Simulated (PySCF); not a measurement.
Geometry:
| atom | x (Å) | y (Å) | z (Å) |
| --- | --- | --- | --- |
| B1 | 1.863 | 0.567 | 0.146 |
| C2 | 0.311 | 0.413 | -0.333 |
| C3 | -0.846 | 0.548 | 0.695 |
| C4 | -1.606 | -0.579 | -0.029 |
| C5 | -0.268 | -0.988 | -0.671 |
| H6 | 2.099 | 1.742 | 0.514 |
| H7 | 2.068 | -0.211 | 1.112 |
| H8 | 2.645 | 0.269 | -0.787 |
| H9 | 0.079 | 1.085 | -1.187 |
| H10 | -0.504 | 0.226 | 1.694 |
| H11 | -1.352 | 1.525 | 0.804 |
| H12 | -2.306 | -0.173 | -0.781 |
| H13 | -2.156 | -1.325 | 0.577 |
| H14 | -0.280 | -1.321 | -1.725 |
| H15 | 0.245 | -1.763 | -0.074 |

Total charge -1.

Geometry: PBE0-D3(BJ)/def2-SVP; GIAO shifts from PySCF 2.14.0 with density-fitted response routines, gas phase, non-relativistic, averaged over equivalent atoms.

At PBE0/pcSseg-1 (135 basis functions, 8.5 s wall time on 1 thread of an x86-64 server CPU, shared host):
```tsv
atoms	δ (ppm)
B1	-30.7
C2	39.5
C3/C5	36.7
C4	25.5
H9	1.71
H11/H14	1.47
H12	1.46
H10/H15	1.44
H13	1.43
H6/H7/H8	0.77
```

Scale: 11B (σref 100.73) against BF3·OEt2; 13C (σref 184.41) and 1H (σref 31.27) against TMS (reference shieldings calculated alike).

Q: Predict the values at KT2/pcSseg-2 on the same geometry.

A: 
```csv
atoms,δ at KT2/pcSseg-2,change
B1,-30.6,+0.1
C2,47.7,+8.2
C3/C5,41.3,+4.6
C4,27.9,+2.4
H9,2.25,+0.54
H11/H14,1.83,+0.36
H12,1.88,+0.42
H10/H15,1.63,+0.19
H13,1.93,+0.50
H6/H7/H8,0.87,+0.10
```

δ = σ(ref) − σ, references computed at the same level: 11B (98.29 ppm) against BF3·OEt2; TMS for 13C (182.28 ppm), 1H (31.18 ppm).

The largest change is at C2 (sp3 CH bonded to B). Cost: 320 basis functions, 59 s wall time on 1 thread of an x86-64 server CPU, shared host. The order of the carbon signals is the same at both levels.

A carbon bonded to boron is broadened by the quadrupolar boron nucleus and is often missing from a measured spectrum.
